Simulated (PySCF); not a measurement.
## $^{31}$P chemical shifts

- shieldings: GIAO PBE0/pcSseg-1
- geometry from GFN2-xTB
- code: PySCF 2.14.0 with density-fitted response routines
- equivalent nuclei averaged, no solvent, one conformer, non-relativistic

Shieldings were converted by a linear fit to measured shifts: $^{31}$P: δ = 270.09 − 0.828σ (rms 18.1 ppm, 64 shifts vs H3PO4, solution or neat liquid). A few per cent of atoms miss by over 2 rms, more outside the fitted compound classes.

Task: Give the $^{31}$P shifts of `COc1cpcc(C)c1C`.

Result: 
```json
{"compound": "COc1cpcc(C)c1C", "environment": "phosphorus bonded to 2 C, in a 6-membered ring", "δ (ppm)": "183.8"}
```

Task: Match the shifts 257.0, 173.3, 120.4, 33.1, -108.0 ppm to `C=CC(=C=P/C=C/C)OC`, `CC1=C(F)C[P@](C)(=S)C1`, `FC(F)(F)C(=P)C(F)(F)F`, `F/C=P/C(F)(F)C(F)(F)F`, `C=[P@@]1(c2ccco2)C[C@H]1C`.

Result: 257.0: FC(F)(F)C(=P)C(F)(F)F (phosphorus bonded to C, H); 173.3: F/C=P/C(F)(F)C(F)(F)F (phosphorus bonded to 2 C); 120.4: C=CC(=C=P/C=C/C)OC (phosphorus bonded to 2 C); 33.1: CC1=C(F)C[P@](C)(=S)C1 (phosphorus bonded to 3 C, S, in a 5-membered ring); -108.0: C=[P@@]1(c2ccco2)C[C@H]1C (phosphorus bonded to 4 C, in a 3-membered ring).

Cost: 6 timed runs behind this (PBE0/pcSseg-1 NMR shielding; inputs of 11 to 21 atoms) took 22 s to 1.7 min of wall time each (median 53 s), on one thread of various Arm Neoverse processors (where recorded). Some hosts were shared with other jobs.
